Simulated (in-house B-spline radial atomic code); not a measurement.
# U⁴⁺: [Ne] 3s1 3p6 3d10 4s2 4p6 4d10 4f14 5s2 5p6 5d10 5f3 6s2 6p6 (with a hole in an inner shell)

Level of theory: Dirac-Hartree-Fock, average of configuration, Fermi nucleus of rms radius 5.8571 fm; calculated with a radial B-spline atomic code at the basis-set limit.

Z_r = [3n² - l(l+1)]/(2<r>); Z_e = n√(-2ε); the last column is Slater's effective charge. Values are occupation-weighted means over j. An effective charge above Z reflects the relativistic contraction of the inner shells.

```json
{"shell": "1s", "electrons": "2", "ε (eV)": "-116620", "<r> (bohr)": "0.01366", "Z_r": "109.83", "Z_e": "92.58", "Slater": "91.70"}
{"shell": "2s", "electrons": "2", "ε (eV)": "-22078", "<r> (bohr)": "0.05654", "Z_r": "106.12", "Z_e": "80.57", "Slater": "87.85"}
{"shell": "2p", "electrons": "6", "ε (eV)": "-18723", "<r> (bohr)": "0.05259", "Z_r": "95.08", "Z_e": "74.19", "Slater": "87.85"}
{"shell": "3s", "electrons": "1", "ε (eV)": "-5740.8", "<r> (bohr)": "0.1471", "Z_r": "91.78", "Z_e": "61.62", "Slater": "81.10"}
{"shell": "3p", "electrons": "6", "ε (eV)": "-4760.3", "<r> (bohr)": "0.15", "Z_r": "83.34", "Z_e": "56.11", "Slater": "81.10"}
{"shell": "3d", "electrons": "10", "ε (eV)": "-3789.8", "<r> (bohr)": "0.1378", "Z_r": "76.19", "Z_e": "50.07", "Slater": "71.85"}
{"shell": "4s", "electrons": "2", "ε (eV)": "-1548.4", "<r> (bohr)": "0.3176", "Z_r": "75.56", "Z_e": "42.67", "Slater": "65.10"}
{"shell": "4p", "electrons": "6", "ε (eV)": "-1224.4", "<r> (bohr)": "0.339", "Z_r": "67.86", "Z_e": "37.95", "Slater": "65.10"}
{"shell": "4d", "electrons": "10", "ε (eV)": "-851.97", "<r> (bohr)": "0.3527", "Z_r": "59.54", "Z_e": "31.65", "Slater": "53.85"}
{"shell": "4f", "electrons": "14", "ε (eV)": "-476.68", "<r> (bohr)": "0.3468", "Z_r": "51.91", "Z_e": "23.68", "Slater": "42.45"}
{"shell": "5s", "electrons": "2", "ε (eV)": "-391.84", "<r> (bohr)": "0.6637", "Z_r": "56.50", "Z_e": "26.83", "Slater": "35.35"}
{"shell": "5p", "electrons": "6", "ε (eV)": "-286.11", "<r> (bohr)": "0.7375", "Z_r": "49.49", "Z_e": "22.93", "Slater": "35.35"}
{"shell": "5d", "electrons": "10", "ε (eV)": "-158.06", "<r> (bohr)": "0.864", "Z_r": "39.93", "Z_e": "17.04", "Slater": "21.85"}
{"shell": "6s", "electrons": "2", "ε (eV)": "-95.948", "<r> (bohr)": "1.448", "Z_r": "37.29", "Z_e": "15.93", "Slater": "12.70"}
{"shell": "6p", "electrons": "6", "ε (eV)": "-65.841", "<r> (bohr)": "1.7", "Z_r": "31.17", "Z_e": "13.20", "Slater": "12.70"}
{"shell": "5f", "electrons": "3", "ε (eV)": "-49.018", "<r> (bohr)": "1.247", "Z_r": "25.27", "Z_e": "9.49", "Slater": "14.30"}
```

The least bound orbital is 5f7/2 at -48.59 eV, while the most diffuse is 6p3/2 (<r> = 1.762 bohr against 1.257 bohr): energy order and size order differ. The part-filled 3s shell lies below the filled 6p shell in orbital energy.

Spin-orbit splittings of the orbital energies (j = l + 1/2 above j = l - 1/2 when positive): 2p 3837 eV, 3p 898.6 eV, 3d 181.6 eV, 4p 240.3 eV, 4d 44.87 eV, 4f 11.92 eV, 5p 57.55 eV, 5d 8.937 eV, 6p 11.05 eV, 5f 0.9986 eV.

For the 1s electron the small component carries 12.7 % of the norm, the zero-frequency Breit interaction raises the level by 508 eV, self-energy by 350 eV, and vacuum polarisation lowers it by 87.2 eV.

Time and hardware: the run behind this took 1.8 s (wall time) on one thread (processor not recorded).
